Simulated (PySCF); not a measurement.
Isomers of C2H10OS2Si2.

All values: CAM-B3LYP/def2-SVPD (PySCF) at GFN2-xTB geometries, gas phase, one conformer each. Core orbitals are frozen in the response; Δα² is half the sum of the squared differences of the principal polarisabilities.

Task: Rank by HOMO–LUMO gap, lowest first.
A. `[CH3:1][S:2][CH2:3][S:4][SiH2:5][O:6][SiH3:7]` with C1–S2–C3–S4 -64°, S2–C3–S4–Si5 -51°, C3–S4–Si5–O6 -163°, S4–Si5–O6–Si7 175°
B. `[OH:1][SiH2:2][SiH2:3][S:4][CH2:5][CH2:6][SH:7]` with H–O1–Si2–Si3 180°, O1–Si2–Si3–S4 175°, Si2–Si3–S4–C5 -63°, Si3–S4–C5–C6 -162°, S4–C5–C6–S7 70°
C. `[CH3:1][O:2][SiH2:3][S:4][SiH2:5][S:6][CH3:7]` with C1–O2–Si3–S4 -47°, O2–Si3–S4–Si5 -168°, Si3–S4–Si5–S6 -166°, S4–Si5–S6–C7 -39°

Result: B (8.01 eV), A (8.37 eV), C (8.79 eV).

Task: Rank by polarisability anisotropy Δα, lowest first.
A. `[CH3:1][O:2][CH2:3][S:4][SiH2:5][S:6][SiH3:7]` with C1–O2–C3–S4 77°, O2–C3–S4–Si5 39°, C3–S4–Si5–S6 162°, S4–Si5–S6–Si7 24°
B. `[CH3:1][S:2][CH2:3][S:4][SiH2:5][O:6][SiH3:7]` with C1–S2–C3–S4 -64°, S2–C3–S4–Si5 -51°, C3–S4–Si5–O6 -163°, S4–Si5–O6–Si7 175°
C. `[CH3:1][S:2][SiH2:3][O:4][CH2:5][S:6][SiH3:7]` with C1–S2–Si3–O4 178°, S2–Si3–O4–C5 177°, Si3–O4–C5–S6 -66°, O4–C5–S6–Si7 -55°
D. `[CH3:1][O:2][SiH2:3][S:4][SiH2:5][S:6][CH3:7]` with C1–O2–Si3–S4 -47°, O2–Si3–S4–Si5 -168°, Si3–S4–Si5–S6 -166°, S4–Si5–S6–C7 -39°

Result: C (4.69 Å³), B (5.08 Å³), A (6.60 Å³), D (7.43 Å³).

Task: Rank by dipole moment, lowest first.
A. `[OH:1][SiH2:2][SiH2:3][S:4][CH2:5][CH2:6][SH:7]` with H–O1–Si2–Si3 180°, O1–Si2–Si3–S4 175°, Si2–Si3–S4–C5 -63°, Si3–S4–C5–C6 -162°, S4–C5–C6–S7 70°
B. `[CH3:1][O:2][SiH2:3][S:4][SiH2:5][S:6][CH3:7]` with C1–O2–Si3–S4 -47°, O2–Si3–S4–Si5 -168°, Si3–S4–Si5–S6 -166°, S4–Si5–S6–C7 -39°
C. `[CH3:1][O:2][CH2:3][S:4][SiH2:5][S:6][SiH3:7]` with C1–O2–C3–S4 77°, O2–C3–S4–Si5 39°, C3–S4–Si5–S6 162°, S4–Si5–S6–Si7 24°
D. `[CH3:1][S:2][CH2:3][S:4][SiH2:5][O:6][SiH3:7]` with C1–S2–C3–S4 -64°, S2–C3–S4–Si5 -51°, C3–S4–Si5–O6 -163°, S4–Si5–O6–Si7 175°
E. `[CH3:1][S:2][SiH2:3][O:4][CH2:5][S:6][SiH3:7]` with C1–S2–Si3–O4 178°, S2–Si3–O4–C5 177°, Si3–O4–C5–S6 -66°, O4–C5–S6–Si7 -55°

Result: D (0.48 D), E (0.90 D), B (1.34 D), C (2.45 D), A (3.83 D).

All values together:

```json
{"SMILES": "O[SiH2][SiH2]SCCS", "μ (D)": "3.83", "HOMO (eV)": "-8.06", "LUMO (eV)": "-0.05", "α (Å³)": "18.57", "Δα (Å³)": "6.68"}
{"SMILES": "CSCS[SiH2]O[SiH3]", "μ (D)": "0.48", "HOMO (eV)": "-7.92", "LUMO (eV)": "0.45", "α (Å³)": "17.66", "Δα (Å³)": "5.08"}
{"SMILES": "CO[SiH2]S[SiH2]SC", "μ (D)": "1.34", "HOMO (eV)": "-8.29", "LUMO (eV)": "0.50", "α (Å³)": "18.21", "Δα (Å³)": "7.43"}
{"SMILES": "COCS[SiH2]S[SiH3]", "μ (D)": "2.45", "HOMO (eV)": "-8.43", "LUMO (eV)": "0.47", "α (Å³)": "18.32", "Δα (Å³)": "6.60"}
{"SMILES": "CS[SiH2]OCS[SiH3]", "μ (D)": "0.90", "HOMO (eV)": "-8.10", "LUMO (eV)": "0.59", "α (Å³)": "17.87", "Δα (Å³)": "4.69"}
```

Conformers: `[OH:1][SiH2:2][SiH2:3][S:4][CH2:5][CH2:6][SH:7]` with H–O1–Si2–Si3 180°, O1–Si2–Si3–S4 175°, Si2–Si3–S4–C5 -63°, Si3–S4–C5–C6 -162°, S4–C5–C6–S7 70°; `[CH3:1][S:2][CH2:3][S:4][SiH2:5][O:6][SiH3:7]` with C1–S2–C3–S4 -64°, S2–C3–S4–Si5 -51°, C3–S4–Si5–O6 -163°, S4–Si5–O6–Si7 175°; `[CH3:1][O:2][SiH2:3][S:4][SiH2:5][S:6][CH3:7]` with C1–O2–Si3–S4 -47°, O2–Si3–S4–Si5 -168°, Si3–S4–Si5–S6 -166°, S4–Si5–S6–C7 -39°; `[CH3:1][O:2][CH2:3][S:4][SiH2:5][S:6][SiH3:7]` with C1–O2–C3–S4 77°, O2–C3–S4–Si5 39°, C3–S4–Si5–S6 162°, S4–Si5–S6–Si7 24°; `[CH3:1][S:2][SiH2:3][O:4][CH2:5][S:6][SiH3:7]` with C1–S2–Si3–O4 178°, S2–Si3–O4–C5 177°, Si3–O4–C5–S6 -66°, O4–C5–S6–Si7 -55°.

Run times: 5 timed runs behind this (TDDFT CAM-B3LYP/def2-SVPD; inputs of 17 atoms) took 2 to 2.5 min of wall time each (median 2.2 min), on one thread of Arm Neoverse N1. The hosts were shared with other jobs.
